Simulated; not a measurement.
Species: CH8Si3, SMILES `[SiH3]/[SiH]=[SiH]/C` with one electron removed (charge 1, multiplicity 2), formula CH₈Si₃.

Task: How many basis functions does frozen-core CCSD(T)/cc-pVTZ // PBE0-D3(BJ)/def2-TZVP use, how many core orbitals are frozen, and how many electrons are correlated?

Result: 244 basis functions and 16 frozen orbitals, which leaves 23 correlated electrons. Core time is of the order of hours.
